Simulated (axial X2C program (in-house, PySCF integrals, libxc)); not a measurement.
**Potential curves of SgH, 2c**

Computed with an axial X2C code built on PySCF integrals. Two-component (2c) means X2C with spin–orbit coupling and atomic mean-field two-electron Coulomb and Gaunt terms. Basis: Sg dyall-cv3z [15s16p12d9f4g], H dyall-v3z [6s2p1d] (cores contracted in-house); Gaussian nuclei, density fitting, unrestricted open shells. Masses: Sg 269 u (mass number), H 1.008 u.

State: Ω = 1/2 (⟨Sz⟩ = -1.02, ⟨Lz⟩ = 1.52 at LDA). Energies in eV from the fragments at the same level (Sg + H). Fits are polynomials in 1 − R0/R over 0.85 to 1.23 times the lowest point R0.

```json
{"R (Å)": "1.5779", "LDA": "-2.6006", "PBE0": "-2.3904"}
{"R (Å)": "1.6300", "LDA": "-2.7209", "PBE0": "-2.5156"}
{"R (Å)": "1.6820", "LDA": "-2.7832", "PBE0": "-2.5815"}
{"R (Å)": "1.7340", "LDA": "-2.7993", "PBE0": "-2.6000"}
{"R (Å)": "1.7947", "LDA": "-2.7720", "PBE0": "-2.5740"}
{"R (Å)": "1.8554", "LDA": "-2.7065", "PBE0": "-2.5083"}
{"R (Å)": "1.9334", "LDA": "-2.5818", "PBE0": "-2.3813"}
```

The state is a single determinant with fixed occupations, the lowest that a limited PBE0 search found. De is counted from the lowest determinant-based energies of the atoms at the same level, without counterpoise correction. Density functionals use the spin component along the axis (collinear). The functionals have no current-density term, which raises determinants with orbital currents, atoms included. With several unpaired electrons one determinant need not be a pure state. The lowest spin-free determinant has another configuration (M_S = 5/2, Λ = 0), so the order of states is uncertain and this need not be the ground state.

Task: Fit the LDA curve near its minimum: give the equilibrium distance, the harmonic wavenumber and the well depth.

Result: At LDA, 2c: Re = 1.729 Å, ωe ≈ 1940 cm⁻¹, De = 2.80 eV to Sg + H; Be follows as 5.62 cm⁻¹.

Task: What are Re, ωe and De at the PBE0 level?

Result: At PBE0, 2c: Re = 1.731 Å, ωe ≈ 1960 cm⁻¹, De = 2.60 eV to Sg + H; Be follows as 5.6 cm⁻¹.

Run times: of two timed runs behind this (inputs of 2 atoms), the shorter took 5.5 s of wall time and the longer 22 s, on one thread of Arm Neoverse V2. The hosts were shared with other jobs.
